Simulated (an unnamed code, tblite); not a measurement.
Series CuX(NH3): vertical IE (eV) at several levels, gas phase, relaxed structures; the unnamed code, xTB through tblite. Core potentials for I in the def2 sets, no spin–orbit coupling. Raw xTB energies of ions are shifted by several eV. Singlets are spin-restricted. Names give formal oxidation states. The structures are stationary points that may keep the symmetry of their start. Remarks come from the PBE and PBE0 runs and from stability tests at other levels; not every state was tested. HOMO above LUMO (over both spins in singlets and doublets, within one spin in higher multiplets; at PBE or PBE0), or a gap under 0.15 eV within one spin, warns that the state may not be the lowest or that an electron is smeared out.

```csv
species,state,geometry,PBE-D4/def2-TZVP,r2SCAN-D4/def2-TZVP,PBE0-D4/def2-TZVP,remarks
Cu(NH3)F (CuNFH3),singlet to doublet,PBE-D4/def2-TZVP,9.08,8.90,8.85,–
Cu(NH3)Br (CuBrNH3),singlet to doublet,PBE0-D4/def2-TZVP,8.44,8.49,8.62,gap within one spin near zero at PBE or PBE0 (+1 doublet)
Cu(NH3)Cl (CuNClH3),singlet to doublet,B3LYP-D4/def2-TZVP,8.71,8.73,8.87,gap within one spin near zero at PBE or PBE0 (+1 doublet)
Cu(NH3)I (CuINH3),singlet to doublet,PBE-D4/def2-TZVP,8.01,8.05,8.16,gap within one spin near zero at PBE or PBE0 (+1 doublet)
Cu(NH3)H (CuNH4),singlet to doublet,r2SCAN-D4/def2-TZVP,8.24,8.08,8.02,–
Cu(NH3)(CN) (CH3CuN2),singlet to doublet,r2SCAN-D4/def2-SVP,9.29,9.25,9.39,–
Cu(NH3)(OH) (CuNOH4),singlet to doublet,r2SCAN-D4/def2-TZVP,7.91,7.82,7.92,–
Cu(NH3)(SH) (CuSNH4),singlet to doublet,r2SCAN-D4/def2-TZVP,7.51,7.49,7.58,–
Cu(NH3)(NH2) (CuN2H5),singlet to doublet,r2SCAN-D4/def2-TZVP,7.14,7.02,7.08,–
Cu(NH3)(NCS) (CH3CuN2S),singlet to doublet,PBE-D4/def2-SVP,7.54,7.56,7.68,–
Cu(NH3)Me (CH6CuN),singlet to doublet,PBE0-D4/def2-TZVP,7.72,7.55,7.55,–
Cu(NH3)(SiH3) (CuSiNH6),singlet to doublet,PBE0-D4/def2-TZVP,8.02,7.95,7.94,–
Cu(NH3)(vinyl) (C2H6CuN),singlet to doublet,PBE-D4/def2-SVP,7.67,7.56,7.61,–
Cu(NH3)(SMe) (CH6CuNS),singlet to doublet,PBE0-D4/def2-SVP,6.93,6.90,6.98,–
```

(1) Estimate the column for GFN1-xTB.

(1) Cu(NH3)F (CuNFH3) 13.62; Cu(NH3)Br (CuBrNH3) 13.58; Cu(NH3)Cl (CuNClH3) 13.96; Cu(NH3)I (CuINH3) 13.41; Cu(NH3)H (CuNH4) 13.55; Cu(NH3)(CN) (CH3CuN2) 13.75; Cu(NH3)(OH) (CuNOH4) 13.15; Cu(NH3)(SH) (CuSNH4) 13.15; Cu(NH3)(NH2) (CuN2H5) 12.49; Cu(NH3)(NCS) (CH3CuN2S) 12.96; Cu(NH3)Me (CH6CuN) 12.98; Cu(NH3)(SiH3) (CuSiNH6) 13.16; Cu(NH3)(vinyl) (C2H6CuN) 12.87; Cu(NH3)(SMe) (CH6CuNS) 12.88.

Over the 14 species that have every level, the mean is 13.25 at GFN1-xTB, 8.02 at PBE-D4/def2-TZVP, 7.95 at r2SCAN-D4/def2-TZVP, 8.02 at PBE0-D4/def2-TZVP.

Run times (wall time, on various AMD EPYC, Arm Neoverse and Intel Xeon processors): PBE0-D4/def2-TZVP single point in the unnamed code (41 runs, 6 to 10 atoms), 0.8 s to 2.9 min each on 2 to 4 threads; r2SCAN-D4/def2-TZVP single point in the unnamed code (42 runs, 6 to 10 atoms), 1.1 s to 2.3 min each on 2 to 4 threads; PBE0-D4/def2-TZVP relaxation in the unnamed code (3 runs, 6 to 9 atoms), 6 to 8.5 s each on 4 threads; r2SCAN-D4/def2-SVP relaxation in the unnamed code (7 atoms), 9 s on 4 threads; PBE0-D4/def2-SVP relaxation in the unnamed code (10 atoms), 12 s on 4 threads. Each time covers all that its run computed. The hosts were shared, so the times are rough. The unnamed code was a development build.
